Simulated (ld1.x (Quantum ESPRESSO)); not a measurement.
## Cutoff test, uranium, TM

```json
{
 "Element": "U (Z = 92)",
 "Generator": "ld1.x (Quantum ESPRESSO) 7.5",
 "Type": "norm-conserving Troullier–Martins (Kleinman–Bylander form)",
 "Functional": "PBE",
 "Relativity": "scalar-relativistic",
 "Frozen core": "[Rn]",
 "Valence charge": "6",
 "Reference configuration": "5f2 6d2 7s2 7p0",
 "Partial waves": "7p (bound, empty): rc 3.85 bohr; 6d (bound): rc 2.30 bohr; 5f (bound): rc 1.85 bohr; 7s (bound): rc 3.50 bohr",
 "Local potential": "the s channel",
 "Core correction": "Bessel-smoothed model core, default radius (core density twice the valence density)"
}
```

The pseudo-atom Hamiltonian at the reference potential is diagonalised in spherical Bessel functions j_l(qr) that vanish at 20 bohr, with q² up to the cutoff. All-electron valence levels (Ry): 7p -0.0897, 6d -0.2280, 5f -0.4662, 7s -0.3374.

**Question.** How do the lowest levels (Ry) of each channel move with the cutoff, and are there ghosts?

**Answer.**

```csv
cutoff (Ry),p #1,d #1,f #1,f #2,s #1,Σ f·Δε (mRy)
8,-0.0896,-0.2220,0.0972,0.2052,-0.3368,1140.2
18,-0.0897,-0.2275,0.0972,0.2050,-0.3374,1127.8
35,-0.0897,-0.2280,0.0968,0.2002,-0.3374,1126.1
50,-0.0897,-0.2280,-0.2472,0.0976,-0.3374,438.0
80,-0.0897,-0.2280,-0.4633,0.0974,-0.3374,5.8
120,-0.0897,-0.2280,-0.4661,0.0974,-0.3374,0.2
400,-0.0897,-0.2280,-0.4662,0.0974,-0.3374,0.0
```

Result: no extra level below or beside the all-electron valence levels (p, d, f, s tested); 10 mRy is reached at 80 Ry and 1 mRy at 100 Ry.

Its largest configuration-test error is -768 meV.

The calculation behind this took 6 s of wall time on one thread (processor not recorded).
